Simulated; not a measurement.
Values are calculated unless marked as measured or tabulated.
Ra2+, configuration [Rn].

Level of theory: scalar-relativistic Kohn-Sham, Slater X-alpha with alpha = 0.566, spin-unpolarised, spherical densities, finite nucleus; Fermi nuclear charge, rms radius 5.7211 fm (a radial shooting solver on a logarithmic mesh with Libxc functionals).

Energy parts (hartree):
total: -24877.5530
kinetic: 28729.1513
electron-nucleus: -62581.0010
Hartree: 9324.8012
exchange: -350.5044

Orbitals (lengths in bohr, moments of r in powers of bohr; r(max) is where P^2 peaks):
1s: occ. 2; eigenvalue (hartree) -3818.344; r(max) 0.008798; <1/r> 113.3
2s: occ. 2; eigenvalue (hartree) -701.2796; r(max) 0.05174; <1/r> 26.67
2p: occ. 6; eigenvalue (hartree) -591.3277; r(max) 0.04369; <1/r> 22.80
3s: occ. 2; eigenvalue (hartree) -173.9277; r(max) 0.1462; <1/r> 9.858
3p: occ. 6; eigenvalue (hartree) -143.0445; r(max) 0.1479; <1/r> 8.755
3d: occ. 10; eigenvalue (hartree) -114.2461; r(max) 0.1206; <1/r> 8.165
4s: occ. 2; eigenvalue (hartree) -42.74599; r(max) 0.3266; <1/r> 4.283
4p: occ. 6; eigenvalue (hartree) -32.64711; r(max) 0.3472; <1/r> 3.804
4d: occ. 10; eigenvalue (hartree) -21.83033; r(max) 0.3513; <1/r> 3.431
4f: occ. 14; eigenvalue (hartree) -10.13666; r(max) 0.3086; <1/r> 3.073
5s: occ. 2; eigenvalue (hartree) -9.13645; r(max) 0.6902; <1/r> 1.888
5p: occ. 6; eigenvalue (hartree) -6.11773; r(max) 0.7677; <1/r> 1.628
5d: occ. 10; eigenvalue (hartree) -2.82467; r(max) 0.8871; <1/r> 1.312
6s: occ. 2; eigenvalue (hartree) -1.62205; r(max) 1.525; <1/r> 0.7744
6p: occ. 6; eigenvalue (hartree) -0.95462; r(max) 1.847; <1/r> 0.6094

The highest occupied level is 6p at -25.977 eV. The electron density at the nucleus is 4.818e+06 e/bohr^3 (large components only). For comparison, the ionisation energy in NIST's Atomic Spectra Database is 31 eV (theoretical). In exact Kohn-Sham theory the highest level is minus the ionisation energy, but local and semilocal functionals leave it too shallow, through self-interaction and a potential that decays too fast; potentials with the right tail come closer. Summed over all electrons, <r^2> = 59.54 bohr^2, which gives a Langevin (diamagnetic) susceptibility term of -47.2 x 10^-6 cm^3/mol. The density falls to 0.001 e/bohr^3 at r = 4.00 bohr.

Beside tabulated values, note that scalar-relativistic runs lack spin-orbit coupling.

Timing: the calculation behind this needed 0.22 s of wall time on one thread (processor not recorded).
